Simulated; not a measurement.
A nudged elastic band was laid between two geometries of ClH3OSi + FH (8 atoms, charge 0, multiplicity 1).

These are results of RKS revPBE-D4/6-31G* in the program, not measurements.

```json
{
  "movable images": "5",
  "climbing image": "yes",
  "spring": "5.0 eV/Å²",
  "optimiser": "quadratic models (default)",
  "start path": "through a guess of the saddle point",
  "force threshold": "0.05 eV/Å",
  "iteration limit": "60",
  "end points": "relaxed"
}
```

First end point:

```xyz
8
Properties=species:S:1:pos:R:3
Si -0.137 0.406 -0.152
H 0.220 0.731 1.271
Cl 1.664 0.543 -1.201
H -1.083 1.403 -0.730
O -0.870 -1.078 -0.306
H -0.349 -1.798 0.119
F 0.863 -2.454 1.384
H 0.498 -2.081 2.173
```

Last end point:

```xyz
8
Properties=species:S:1:pos:R:3
Si 0.423 -0.242 -0.400
H -0.700 -0.440 3.099
Cl 1.360 0.015 -2.232
H 0.034 1.070 0.167
O -0.956 -1.141 -0.566
H -0.870 -1.974 -1.067
F 1.505 -0.969 0.564
H 0.010 -0.646 2.991
```

Q: Which bonds break or form, and what moves?

A: Bonds broken: Si1–H2, F7–H8. Bonds formed: Si1–F7, H2–H8. ClH3OSi + FH becomes ClFH2OSi + H2.

Q: Give the energies along the band, and the barrier.

A: The run converged. The highest image is number 2 of 0 to 6, 105.2 kJ/mol above the first end and 244.7 kJ/mol above the last; the last end lies 139.5 kJ/mol below the first. Neighbouring images differ by up to 1.8 eV, so the band resolves the path poorly. A vibrational analysis at the climbing image gives one clearly imaginary mode, 967i cm⁻¹: a first-order saddle point. The orbitals stay closed-shell, which can raise the energy where a bond breaks towards radicals; this wasn't checked here.

```csv
image,path coordinate (Å),energy (kJ/mol),Si1–H2 (Å),F7–H8 (Å),Si1–F7 (Å)
0,0.00,0.0,1.50,0.95,3.40
1,1.22,8.1,1.52,0.95,2.93
2,2.44,105.2,1.70,1.19,1.99
3,3.56,-70.4,2.49,1.88,1.65
4,4.68,-132.6,3.31,2.34,1.62
5,5.80,-139.7,3.99,2.68,1.62
6,6.93,-139.5,3.68,2.87,1.62
```

Q: What is the geometry of the highest image?

A: 
```xyz
8
Properties=species:S:1:pos:R:3
Si 0.029 -0.161 0.044
H 0.207 0.271 1.676
Cl 1.792 0.141 -1.010
H -0.707 1.119 -0.171
O -1.129 -1.241 -0.467
H -0.881 -2.175 -0.318
F 0.882 -1.626 1.085
H 0.614 -0.655 1.718
```

Run time: 3 min on 1 thread of Arm Neoverse V2 (shared host), peak memory 0.14 GiB.
